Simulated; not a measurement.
Start from `[SiH3]O[SiH2]Br` and change one atom or group to get `[SiH3]O[SiH2]O[SiH3]`.

PBE0-D4/def2-TZVP geometries, multiplicity 1. Each molecule was computed in one conformer, which needn't be the lowest.

Scalar relativity is left out up to krypton.

```
                                                                                  property  `[SiH3]O[SiH2]Br`
ideal-gas entropy at 298 K and 1 bar (rigid rotor, harmonic PBE0-D4/def2-TZVP) / J/(mol·K)                377
                                                      HOMO–LUMO gap (PBE0/def2-TZVPP) / eV               8.23
                                            zero-point energy (PBE0-D4/def2-TZVP) / kJ/mol              127.6
                                                     LUMO energy (ωB97M-V/def2-TZVPP) / eV               1.52
                                                       HOMO–LUMO gap (PBE/def2-TZVPP) / eV               6.07
                                                        LUMO energy (PBE0/def2-TZVPP) / eV              -0.19
```

Task: What does the change do to each property? (An estimate is asked.)

Result: The calculation gave: 
```
                                                                                  property  `[SiH3]O[SiH2]O[SiH3]`  shift
ideal-gas entropy at 298 K and 1 bar (rigid rotor, harmonic PBE0-D4/def2-TZVP) / J/(mol·K)                     424     47
                                                      HOMO–LUMO gap (PBE0/def2-TZVPP) / eV                    8.55   0.32
                                            zero-point energy (PBE0-D4/def2-TZVP) / kJ/mol                   204.0   76.4
                                                     LUMO energy (ωB97M-V/def2-TZVPP) / eV                    1.58   0.06
                                                       HOMO–LUMO gap (PBE/def2-TZVPP) / eV                    6.29   0.22
                                                        LUMO energy (PBE0/def2-TZVPP) / eV                   -0.08   0.11
```

With PBE0 the HOMO falls by 0.20 eV and the LUMO rises by 0.11 eV, so the gap widens by about 0.31 eV. PBE moves the HOMO by -0.09 eV and ωB97M-V by -0.27 eV. The zero-point energy changes by 76.4 kJ/mol with +12 modes. Modes under 60 cm⁻¹, often nearly free rotors, make the harmonic entropy too high.

Spin–orbit coupling is left out; it splits and shifts lone-pair levels of the heavy atoms by tenths of an eV.

Wall times of runs on species here (9 to 13 atoms): PBE0-D4/def2-TZVPP single point (2 runs), 4.5 to 6 s each on 2 to 4 threads; B97M-V/def2-TZVPP single point (2 runs), 10 to 15 s each on 2 to 4 threads; wB97M-V/def2-TZVPP single point (2 runs), 15 to 19 s each on 2 to 4 threads; PBE0-D4/def2-TZVP relaxation (2 runs), 25 to 77 s each on 2 to 4 threads, plus one NVIDIA H100 GPU for one of the runs; PBE0-D4/def2-TZVP vibrational analysis (2 runs), 53 s to 4.2 min each on 2 to 4 threads, plus one NVIDIA H100 GPU for one of the runs. They ran on AMD EPYC 7R13 or Arm Neoverse V1. The hosts and some GPUs were shared with other jobs. The program was a development build.
